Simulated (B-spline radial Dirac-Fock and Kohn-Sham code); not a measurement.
Scattering functions of Bh

System: the Bh atom in the configuration [Rn] 5f14 6d4 7s2 7p1 (an excited configuration).

Input of the calculation (task.json; shells as n, l, electrons):

```json
{"items": [{
  "Z": 107,
  "q": 0,
  "cfg": [[1, 0, 2], [2, 0, 2], [2, 1, 6], [3, 0, 2], [3, 1, 6], [3, 2, 10], [4, 0, 2], [4, 1, 6], [4, 2, 10], [4, 3, 14], [5, 0, 2], [5, 1, 6], [5, 2, 10], [5, 3, 14], [6, 0, 2], [6, 1, 6], [6, 2, 4], [7, 0, 2], [7, 1, 1]],
  "A": 270,
  "rrms": 5.9733,
  "do": ["scatter"],
  "s": [0.0, 0.05, 0.1, 0.15, 0.2, 0.25, 0.3, 0.35, 0.4, 0.45, 0.5, 0.6, 0.7, 0.8, 0.9, 1.0, 1.1, 1.2, 1.4, 1.6, 1.8, 2.0, 2.5, 3.0, 3.5, 4.0, 5.0, 6.0],
  "pz": [0, 0.1, 0.2, 0.3, 0.4, 0.5, 0.6, 0.8, 1.0, 1.2, 1.4, 1.6, 1.8, 2.0, 2.5, 3.0, 4.0, 5.0, 7.0, 10.0, 15.0, 20.0, 30.0, 40.0, 60.0, 100.0],
  "hv_scatter": [1000, 2000, 5000, 8047.8, 10000, 17479.3, 100000, 500000]
}]}
```

Command: `python xray_run.py task.json out`

Level of theory: configuration-average Dirac-Fock orbitals; a radial B-spline solver. f₀ is the Fourier transform of the spherical electron density, S the Waller-Hartree incoherent function, and s = sin θ/λ.

```
s (Å⁻¹)       f₀       S
      0  107.000   0.000
   0.05  105.315   2.043
    0.1  101.354   5.803
   0.15   96.562   9.435
    0.2   91.601  12.781
   0.25   86.715  15.945
    0.3   81.997  18.897
   0.35   77.498  21.629
    0.4   73.254  24.198
   0.45   69.294  26.651
    0.5   65.632  28.996
    0.6   59.193  33.350
    0.7   53.821  37.313
    0.8   49.333  40.993
    0.9   45.549  44.422
      1   42.319  47.601
    1.1   39.521  50.556
    1.2   37.055  53.325
    1.4   32.815  58.358
    1.6   29.173  62.640
    1.8   25.941  66.152
      2   23.083  69.058
    2.5   17.699  74.919
      3   14.579  79.843
    3.5   12.734  84.033
      4   11.311  87.414
      5    8.723  92.155
      6    6.742  95.320
```

f₀ starts at the number of electrons, 107, and has fallen to half at s ≈ 0.71 Å⁻¹. The sum of ⟨r²⟩ over the electrons is 98.91 bohr². It fixes the forward electron scattering factor, f_e(0) = (a₀/3)Σ⟨r²⟩ = 17.446 Å.
